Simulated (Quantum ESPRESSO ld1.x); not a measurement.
Values are calculated unless marked as measured or tabulated.
Bk I, configuration [Rn] 5f7 7s2 7p2 (not the ground configuration). Level of theory: scalar-relativistic Kohn-Sham, LDA (Slater exchange, VWN5 correlation), spin-unpolarised, spherical densities, point nucleus (ld1.x of Quantum ESPRESSO 7.5).

X-ray form factor f0, the Fourier transform of the density (f0(0) = 97):

sin(theta)/lambda (1/angstrom),f0 (electrons)
0.05,94.994
0.1,90.738
0.15,86.203
0.2,81.736
0.25,77.293
0.3,72.947
0.4,65.016
0.5,58.411
0.6,52.956
0.8,44.357
1,37.822
1.25,31.538
1.5,26.522
2,19.197

Cost: the run behind this took 0.79 s (wall time) on one thread (processor not recorded).
